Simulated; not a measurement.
The numbers below are computed, except where a source is named.
Correlation energies from several functionals, in hartree. Species: Rf2+ [Rn] 5f14 7s2; N3+ [He] 2s2; Mg+ [Ne] 3s1. Level of theory: non-relativistic Kohn-Sham, exchange-only B88, spin-polarised, spherical densities, point nucleus (a radial shooting solver on a logarithmic mesh with Libxc functionals). Every spin shell is full or empty, so the densities are truly spherical. Functionals are evaluated on that one density, not self-consistently.

| functional | Rf2+ | N3+ | Mg+ |
|---|---|---|---|
| PW92 | -11.118 | -0.29209 | -0.84136 |
| VWN5 | -11.161 | -0.29338 | -0.84565 |
| LYP | -5.7069 | -0.11999 | -0.42803 |
| P86 | -7.4918 | -0.11432 | -0.42724 |
| PW91 | -7.1579 | -0.11314 | -0.42022 |
| OP (B88) | -5.6223 | -0.12850 | -0.41745 |
| SCAN | -6.7664 | -0.099915 | -0.37916 |
| r2SCAN | -6.7694 | -0.10023 | -0.38219 |

Time and hardware: 3 timed runs behind this took 0.08 to 0.39 s of wall time each, on one thread (processor not recorded).
